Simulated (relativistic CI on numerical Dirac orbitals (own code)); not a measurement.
Sensitivity of the levels of Cn23+ to α and to the nuclear radius

Calculated at this level of theory: Dirac-Coulomb-Breit CI, KLI orbitals optimised for each configuration, derivatives by finite differences, unscaled Slater integrals, QED left out (own radial code, finite nucleus).

Configuration list (outside the closed core [Xe] 4f14 5d10): 5f8 6s2 6p, 5f10 6s. The list is cut by size and lacks configurations that can hold low levels.

With x = (α/α₀)² − 1 an excitation energy changes as ω = ω₀ + qx; K = 2q/ω₀ is the relative enhancement. Terms are leading LS components, so labels can repeat. The field-shift factor is F = δν/δ⟨r²⟩ for the transition from the lowest level.

Lowest level 5f8 6s2 6p 6F°_11/2.

```
              Level  ω₀ (cm⁻¹)  q (cm⁻¹)       K  F (GHz/fm²)
 5f8 6s2 6p 4D°_7/2     8324.4     -2735  -0.657        -5.73
5f8 6s2 6p 6G°_13/2     8881.7      6859    1.54        -16.4
 5f8 6s2 6p 4F°_9/2    14405.5      1222    0.17        -13.7
 5f8 6s2 6p 4P°_3/2    26788.2      3642   0.272         -1.4
 5f8 6s2 6p 4D°_5/2    30294.8      5603    0.37        -4.28
 5f8 6s2 6p 8F°_9/2    35355.1     42760    2.42         44.4
5f8 6s2 6p 6G°_11/2    42260.7     34010    1.61         35.1
 5f8 6s2 6p 6D°_5/2    45908.3     45410    1.98         35.8
 5f8 6s2 6p 6F°_1/2    47493.9     24760    1.04           23
 5f8 6s2 6p 6F°_7/2    50219.1     41310    1.65         36.7
5f8 6s2 6p 6G°_13/2    53205.2     35410    1.33         26.7
5f8 6s2 6p 6F°_11/2    57149.0     55820    1.95         11.5
 5f8 6s2 6p 6F°_3/2    60249.0     50240    1.67         36.3
 5f8 6s2 6p 6D°_1/2    60765.5     51700     1.7           23
 5f8 6s2 6p 4I°_9/2    64014.4     35990    1.12         33.2
 5f8 6s2 6p 4H°_7/2    66156.5     46770    1.41         21.7
5f8 6s2 6p 4I°_15/2    68283.7     34950    1.02         38.1
5f8 6s2 6p 4L°_19/2    70129.7     39960    1.14         32.1
5f8 6s2 6p 4M°_21/2    70307.7     39210    1.12         32.1
5f8 6s2 6p 4H°_13/2    72426.7     45880    1.27         19.8
5f8 6s2 6p 4K°_17/2    74575.0     36880   0.989         40.6
5f8 6s2 6p 4I°_11/2    75385.3     41500     1.1         38.4
 5f8 6s2 6p 4G°_9/2    77529.2     41160    1.06         32.7
```

At this charge energies of transitions that change n are usually good to better than 1 %, and those within a shell (Δn = 0) to a few per cent. Terms inside the open d or f shell come out 10 to 20 % too wide with unscaled integrals.
